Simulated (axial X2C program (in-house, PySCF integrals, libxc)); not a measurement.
Which molecule has these constants?

Calculated with an in-house all-electron X2C program for linear molecules (integrals from PySCF), spin-free (one-electron X2C) or two-component (2c: spin–orbit coupling with atomic mean-field Coulomb and Gaunt terms, which also bring small scalar terms), in Dyall basis sets with cores contracted in-house; open shells are unrestricted.

A two-component CCSD(T) calculation in a Dyall 3-zeta basis gave Re = 2.194 Å, ωe = 552.8 cm⁻¹, De = 4.05 eV, Ω = 0.

Which molecule is it?
A. LiF
B. LiAt
C. LiI
D. LiBr

D. The others have LiF 1.581 Å and 889.0 cm⁻¹ (Ω = 0); LiAt 2.525 Å and 440.3 cm⁻¹ (Ω = 0); LiI 2.424 Å and 484.6 cm⁻¹ (Ω = 0).

Frozen shells (counts by l): LiBr Br 3s2p1d, Li 1s, 8 electrons correlated; LiF F 1s, Li 1s, 8 electrons correlated; LiAt At 5s4p3d1f, Li 1s, 8 electrons correlated; LiI I 4s3p2d, Li 1s, 8 electrons correlated. Coupled cluster in natural virtuals with an MP2 remainder. Where the outer core of a metal is frozen, bonds come out longer and ionisation energies lower.

Each entry is the lowest single determinant of a limited PBE0 search at one distance. De goes to single-determinant-based atoms at the same level (for ions the charge split of lowest energy) and is withheld (n/a) where an atom does not fit its ground term or J level. Main or longest-lived isotopes.

Timing: 4 timed runs behind this (inputs of 2 atoms) needed 5.3 to 20 s of wall time each, on one thread of various Arm Neoverse processors (where recorded). Some hosts were shared, so the times are rough.
